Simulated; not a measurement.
`[ZnH][CH2]C1CO1` + `C[SiH2]O` → `C[SiH2][O][ZnH]` + `CC1CO1`  (ligand exchange at a Zn–C bond)

Isolated molecules relaxed with PBE0-D4/def2-TZVP; ΔE leaves out vibrations. CBS: MP2 limit from def2 TZ/QZ plus the TZ coupled-cluster correction, frozen cores. This one scheme is used for every species. Functionals use def2-TZVPP. Scalar relativity is left out up to krypton. Each species was taken in one conformer, which may not be the lowest.

| level | ΔE (kcal/mol) | difference from CCSD(T)/CBS |
| --- | --- | --- |
| PBE0-D4 | -19.8 | 1.6 |
| ωB97X-V | -21.4 | 0.0 |
| ωB97M-V | -19.9 | 1.5 |
| PBE | -19.4 | 2.0 |
| HF/def2-TZVPP | -26.8 | -5.4 |
| MP2/def2-TZVPP | -20.8 | 0.6 |
| CCSD/def2-TZVPP | -21.9 | -0.5 |
| CCSD(T)/def2-TZVPP | -20.9 | 0.5 |
| HF/def2-QZVPP | -27.8 | -6.4 |
| SCS-MP2/def2-QZVPP | -22.8 | -1.4 |
| CCSD(T)/CBS | -21.4 | 0 |

Largest T1 diagnostic among the species: 0.015.

From PBE to PBE0 (25 % exact exchange), in def2-TZVPP and without D4, ΔE moves by −0.7 kcal/mol. The D4 term adds +0.8 kcal/mol with B3LYP and +0.4 kcal/mol with PBE0; it sums over pairs of atoms, weighted by their polarisabilities, and B3LYP, whose exchange is more repulsive, gets the larger term.

B3LYP here is the variant with VWN-RPA as its local correlation; programs differ in this.

Wall-clock times of runs on species here (9 to 11 atoms): PBE0-D4/def2-TZVPP single point (4 runs), 1.9 to 4.6 s each on 2 threads, plus one NVIDIA H100 GPU for one of the runs; PBE0-D4/def2-TZVP vibrational analysis (3 runs), 2.1 to 3.2 min each on 2 threads, plus one NVIDIA H100 GPU for one of the runs. The processor was AMD EPYC 7R13 (where recorded). Some hosts and some GPUs were shared, and the program was a development build.
